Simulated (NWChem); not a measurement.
```json
[
 {"": "A", "SMILES": "[SH][Mo](=[S])([F])=[NH]", "formula": "MoNH2S2F", "geometry optimised at": "PBE0/def2-SVP"},
 {"": "B", "SMILES": "[Cl][TiH]([Cl])[Cl]", "formula": "TiHCl3", "geometry optimised at": "PBE0/def2-SVP"},
 {"": "C", "SMILES": "[F][Mo]([Cl])(=[O])=[S]", "formula": "MoSOClF", "geometry optimised at": "PBE0/def2-SVP"},
 {"": "D", "SMILES": "NC[Si@H](N)F", "formula": "CH7FN2Si", "geometry optimised at": "B3LYP/6-31G* (spherical d)"}
]
```

Task: Rank by dipole moment, lowest first, as NWChem gives it at CAM-B3LYP/def2-SVP; def2 core potentials past Kr. Flexible species stand in one conformer each, which need not be the lowest.

Result: B (0.16 D), C (0.75 D), D (2.04 D), A (2.79 D)
